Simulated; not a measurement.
All-electron atom: N in [He] 2s2 2p2 5p1 (not the ground configuration).

Calculated with a radial shooting solver on a logarithmic mesh with Libxc functionals: scalar-relativistic Kohn-Sham, r2SCAN, spin-unpolarised, spherical densities, finite nucleus; meta-GGA in the generalised Kohn-Sham scheme; Fermi nuclear charge, rms radius 2.5582 fm.

Energy parts (hartree):
total: -53.98460
kinetic: 53.89646
electron-nucleus: -124.22930
Hartree: 22.55651
exchange-correlation: -6.20827

Orbitals (lengths in bohr, moments of r in powers of bohr; r(90%) holds 90 % of the orbital's charge):
orbital  occ.  eigenvalue (hartree)  r(90%)
1s          2             -14.89339   0.410
2s          2              -1.17974    1.97
2p          2              -0.70914    2.15
5p          1              -0.01824    36.0

The highest occupied level is 5p at -0.496 eV. The electron density at the nucleus is 212.6 e/bohr^3 (large components only). Summed over all electrons, <r^2> = 784.7 bohr^2, which gives a Langevin (diamagnetic) susceptibility term of -621 x 10^-6 cm^3/mol.

Time and hardware: the run behind this took 0.17 s on one thread (processor not recorded).
